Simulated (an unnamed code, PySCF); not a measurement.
Reaction R1 → P1, each structure at its B3LYP-D3(BJ)/def2-TZVP stationary point, reached from a drawn start; harmonic modes at that level show minima.
R1, CH2F2 (SMILES FCF) (charge 0, multiplicity 1):
```xyz
5

F     -1.0834    -0.7467    -0.0675
C     -0.0023     0.0779     0.0086
F      1.1266    -0.6773    -0.0892
H     -0.0083     0.5736     0.9808
H     -0.0324     0.7724    -0.8327
```
P1, CH2F2 (SMILES F.[CH]F) (charge 0, multiplicity 1):
```xyz
5

C      0.07509     0.00006     0.62042
H      0.91155    -0.00004     1.35615
F     -0.99596    -0.00003     1.34657
H      0.01594     0.00007    -1.18329
F     -0.00653    -0.00006    -2.13985
```

P less R. No zero-point or thermal terms. One arrangement of each flexible species, with no search for the lowest. No counterpoise correction.

Cores are frozen in the correlated methods.

Codes used: unnamed code (Gaussian basis) for Hartree–Fock, density functionals and correlated methods; PySCF for the D3/D4 terms. No computed number here is a measurement.

Total energies in hartree:

```tsv
structure	PBE/def2-TZVPPD	B3LYP-D3(BJ)/def2-TZVPPD	CCSD(T)/aug-cc-pVTZ
R1	-238.854720	-239.100954	-238.721027
P1	-238.735287	-238.984251	-238.604754
```

**Question.** Work out the reaction energy at each level in kcal/mol (1 hartree = 627.50947 kcal/mol), and say how far PBE/def2-TZVPPD lies from CCSD(T)/aug-cc-pVTZ.

**Answer.** 
- PBE/def2-TZVPPD: (-238.735287) − (-238.854720) = 0.119433 hartree = 74.95 kcal/mol
- B3LYP-D3(BJ)/def2-TZVPPD: (-238.984251) − (-239.100954) = 0.116703 hartree = 73.23 kcal/mol
- CCSD(T)/aug-cc-pVTZ: (-238.604754) − (-238.721027) = 0.116273 hartree = 72.96 kcal/mol
PBE/def2-TZVPPD less CCSD(T)/aug-cc-pVTZ: 1.99 kcal/mol. CCSD(T)/aug-cc-pVTZ is the level counted from, the highest shown, and no exact or measured value.

The unnamed code is a quantum-chemistry and plane-wave program.
